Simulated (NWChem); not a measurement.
```csv
,SMILES,formula,geometry optimised at
A,N#CO[SiH](F)F,CHF2NOSi,PBE0/def2-SVP
B,[Si](F)(N=C=O)(F)F,CF3NOSi,B3LYP/6-31G* (spherical d)
C,CC(C)[SiH3],C3H10Si,PBE0/def2-SVP
D,c1c(S)scn1,C3H3NS2,PBE0/def2-SVP
```

Q: Rank by dipole moment, lowest first, as NWChem gives it at B3LYP/6-31+G*. Flexible species stand in one conformer each, which need not be the lowest.

A: B (0.15 D), C (0.86 D), D (1.62 D), A (3.46 D)
